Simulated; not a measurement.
PBE exchange is replaced step by step with exact exchange (0 % is PBE, 25 % PBE0; no dispersion term), basis def2-TZVP. System: BH2(NCS) (CH₂BNS). Charge 0, multiplicity 1. Geometry: B3LYP-D4/def2-TZVP.

Geometry of the singlet:

```tsv
atom	x (Å)	y (Å)	z (Å)
B1	0.0590	-1.1334	-0.2726
H2	1.0676	-1.5604	-0.7385
H3	-0.8910	-1.8228	-0.0759
N4	-0.0122	0.2269	0.0553
C5	-0.0721	1.3834	0.3330
S6	-0.1512	2.9063	0.6987
```

```
exact exchange (%)  HOMO (eV)  LUMO (eV)  gap (eV)
                 0      -6.38      -3.36      3.01
                10      -6.82      -3.02      3.80
                15      -7.04      -2.85      4.20
                25      -7.49      -2.50      5.00
                35      -7.95      -2.14      5.80
                50      -8.64      -1.61      7.03
```

(1) Estimate the row for 5 %.

Answers

(1) 
| exact exchange (%) | HOMO (eV) | LUMO (eV) | gap (eV) |
| --- | --- | --- | --- |
| 5 | -6.60 | -3.19 | 3.41 |

Cost: 7 timed runs behind this (inputs of 6 atoms) took 0.9 to 1 s of wall time each (median 0.95 s), on 4 threads of Arm Neoverse V2. The hosts were shared, so the times are rough. The program was a development build.
